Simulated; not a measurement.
Computed with frozen-core CCSD(T)/cc-pVTZ // PBE0-D3(BJ)/def2-TZVP.

Input:
```yaml
crystal:
  periodic: [false, false, false]
  atoms:
    - { symbol: O, position_ang: [-0.795642, 0.606421, 1.106832] }
    - { symbol: S, position_ang: [-0.104175, 0.173253, -0.081788] }
    - { symbol: O, position_ang: [0.539593, 1.596087, -0.718558] }
    - { symbol: O, position_ang: [1.379779, -0.331272, 0.14497] }
    - { symbol: O, position_ang: [-0.612939, -1.509478, -0.205972] }
    - { symbol: H, position_ang: [-0.172684, 2.24562, -0.643535] }
    - { symbol: H, position_ang: [1.313983, -1.272359, 0.362416] }
    - { symbol: H, position_ang: [-1.547914, -1.50827, 0.035636] }
basis:
  gaussian: { orbitals: cc-pVTZ }
correlation:
  method: ccsd_t
magnetization:
  spin_polarized: true
  initial_magnetization: 1
```

Output:

```
Functional definition: HF
1183 factors; integrals over basis functions are off by at most 9.8e-4 eV
mean field evaluation 1: about -19006.8965 eV, gradient 4.4e1 eV
mean field evaluation 2: about -19006.9199 eV, gradient 4.4e1 eV
mean field evaluation 4: about -19013.5098 eV, gradient 3.4e0 eV
mean field evaluation 8: about -19013.6310 eV, gradient 2.1e-1 eV
mean field evaluation 16: about -19006.8960 eV, gradient 4.4e1 eV
mean field evaluation 32: about -19009.9047 eV, gradient 7.4e-1 eV
mean field -19013.63210579 eV, -698.7380919849 hartree, gradient 1.2e-6 eV, S^2 0.786284; 0 other end points of the search recorded, 0 dependent functions left out
9 core orbitals not correlated
reference -19013.63210579 eV, -698.7380919849 hartree; 17, 16 occupied and 170, 171 virtual orbitals, 1183 factors
second order -31.46970840 eV of doubles, -0.00000000 eV of singles
cycle   1  -30.62485272 eV  change    8.4e-1 eV  update   1.4e-1
cycle   2  -31.43588691 eV  change   -8.1e-1 eV  update   4.3e-2
cycle   3  -31.63545595 eV  change   -2.0e-1 eV  update   2.5e-2
cycle   4  -31.62203793 eV  change    1.3e-2 eV  update   8.3e-3
cycle   5  -31.61663786 eV  change    5.4e-3 eV  update   4.8e-3
cycle   6  -31.61980629 eV  change   -3.2e-3 eV  update   1.9e-3
cycle   7  -31.61999281 eV  change   -1.9e-4 eV  update   1.1e-3
cycle   8  -31.62005795 eV  change   -6.5e-5 eV  update   4.2e-4
cycle   9  -31.62017157 eV  change   -1.1e-4 eV  update   2.3e-4
cycle  10  -31.62003906 eV  change    1.3e-4 eV  update   8.8e-5
cycle  11  -31.62006989 eV  change   -3.1e-5 eV  update   4.9e-5
cycle  12  -31.62011068 eV  change   -4.1e-5 eV  update   2.4e-5
cycle  13  -31.62011256 eV  change   -1.9e-6 eV  update   1.2e-5
perturbative correction -1.34527417 eV, -0.0494379140 hartree
Total energy: -19046.59749252 eV, -699.9495476028 hartree
```

Cost: very roughly 24 core-minutes.
